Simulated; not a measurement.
Ligand exchange: Cd(CH3)F + C4H10S → Cd(CH3)(SH) + C4H9F

Species: Cd(CH3)F, singlet; C4H10S (1-butanethiol) `CCCCS`, singlet; Cd(CH3)(SH), singlet; C4H9F (1-fluorobutane) `CCCCF`, singlet. The partners trade F for SH: Cd–F and C–SH bonds give way to Cd–SH and C–F.

Shapes, held fixed at every level: PBE0-D4/def2-TZVP. Flexible molecules stand in one conformer, not always the lowest. Programs: an electronic-structure code. Electronic energies: no zero-point or thermal term.

| level | kind | ΔE (kJ/mol) | less CCSD(T)/def2-TZVPP |
| --- | --- | --- | --- |
| HF/def2-TZVPP | Hartree–Fock | -26.6 | -16.1 |
| B3LYP-D4/def2-TZVPP | global hybrid | -8.2 | +2.3 |
| PBE0-D4/def2-TZVPP | global hybrid | -12.5 | -2.0 |
| wB97X-V/def2-TZVPP | range-separated hybrid | -8.5 | +2.0 |
| B2PLYP/def2-TZVPP | double hybrid | -8.3 | +2.2 |
| MP2/def2-TZVPP | perturbation theory | -6.5 | +4.0 |
| CCSD/def2-TZVPP | coupled cluster or CI | -12.2 | -1.7 |
| CCSD(T)/def2-TZVPP | coupled cluster or CI | -10.5 | 0.0 |

The highest level, CCSD(T)/def2-TZVPP, gives ΔE = -10.5 kJ/mol; the levels span -26.6 to -6.5. The column of differences is taken from that level and isn't an error. No measured value is set beside it here. For atoms past krypton def2 sets carry core potentials with scalar relativity. Correlated rows may include outer-core shells of Cd, which these sets cover unevenly.

Timing: 22 timed runs behind this (inputs of 6 to 15 atoms) took 2 s to 18 min of wall time each (median 8 s), on 2 to 4 threads of Arm Neoverse V1 (where recorded). Of these: PBE0-D4/def2-TZVPP single point (4 runs), 2 to 4.6 s each; CCSD(T)/def2-TZVPP single point (4 runs), 86 s to 18 min each. Each time covers all that its run computed. Some hosts were shared, so the times are rough. The program was a development build.
